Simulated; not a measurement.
Reactions of `N[SiH2]O[SiH2]N`.

Gas-phase electronic energies from the program, PBE0-D4/def2-TZVP geometries. CCSD(T)/CBS is the MP2 limit (def2-TZVPP, def2-QZVPP) plus CCSD(T) − MP2 in def2-TZVPP, frozen cores. This one scheme is used for every species, atoms too. Functionals use def2-TZVPP. B3LYP here is the variant with VWN-RPA as its local correlation; programs differ in this. No spin–orbit coupling; open shells (•) take unrestricted orbitals. Spin–orbit coupling would lower the free atoms: a little for F. def2 core potentials past Kr. For Ge, In outer-core shells are correlated without core-valence functions, so the limit isn't a true one: a few kJ/mol of doubt a bond, and 10 to 20 or more in all where bonds break to atoms. Scalar relativity is left out up to krypton. One conformer a species, not always the lowest. Close contacts that the SMILES don't draw, and that count in the energies: In···N 2.39 Å in `N[SiH2][NH][InH2]`.

```tsv
reaction	B3LYP-D4 (kcal/mol)	CCSD/CBS(def2) (kcal/mol)	B2PLYP (kcal/mol)	MP2/CBS(def2) (kcal/mol)	CCSD(T)/CBS(def2) (kcal/mol)
`N[SiH2]O[SiH2]N` + `C[NH][InH2]` → `N[SiH2][NH][InH2]` + `CO[SiH2]N`	11.7	9.6	12.0	9.0	8.9
`N[SiH2]O[SiH2]N` + `C[SiH2][GeH2][SH]` → `N[SiH2][GeH2][SH]` + `C[SiH2]O[SiH2]N`	4.6	4.8	4.8	5.1	4.9
`N[SiH2]O[SiH2]N` + F• → `N[SiH]O[SiH2]N`• + H–F	-42.2	-40.3	-40.6	-49.0	-42.5
`N[SiH2]O[SiH2]N` + `OC(F)[SiH2][SiH3]` → `N[SiH2]C(O)F` + `N[SiH2]O[SiH2][SiH3]`	1.7	3.5	3.4	2.8	2.9
`N[SiH2]O[SiH2]N` + `C[CH2][Al]([OH])[Cl]` → `N[SiH2][Al]([OH])[Cl]` + `CCO[SiH2]N`	47.0	49.5	48.8	52.3	48.9
`N[SiH2]O[SiH2]N` + `O[SiH](O)[SiH3]` → `N[SiH2]O[SiH2][SiH3]` + `N[SiH](O)O`	-3.8	-3.5	-2.5	-3.5	-3.7
`N[SiH2]O[SiH2]N` + `PP` → `N[SiH2]P` + `N[SiH2]OP`	28.2	29.1	29.1	29.6	28.9
`N[SiH2]O[SiH2]N` + `CBN` → `C[SiH2]O[SiH2]N` + `NBN`	-7.5	-6.6	-6.9	-6.8	-6.7
`N[SiH2]O[SiH2]N` + `FBBF` → `N[SiH2]BF` + `N[SiH2]OBF`	-7.9	-6.9	-7.7	-6.7	-7.4
`N[SiH2]O[SiH2]N` + `[NH2][InH][Cl]` → `N[SiH2]O[SiH3]` + `[NH2][In]([NH2])[Cl]`	16.3	15.0	15.4	14.1	14.5
```

Largest T1 diagnostic: 0.016, for `C[NH][InH2]`.

Wall times of runs on species here (2 to 14 atoms): PBE0-D4/def2-TZVPP single point (28 runs), 0.15 to 9.5 s each on 2 to 4 threads, plus one NVIDIA H100 GPU for 2 of the runs; PBE0-D4/def2-TZVP vibrational analysis (17 runs), 1.2 s to 4.5 min each on 2 to 4 threads, plus one NVIDIA H100 GPU for one of the runs. They ran on various AMD EPYC, Arm Neoverse and Intel Xeon processors (where recorded). Some hosts and some GPUs were shared, so the times are rough. The program was a development build.
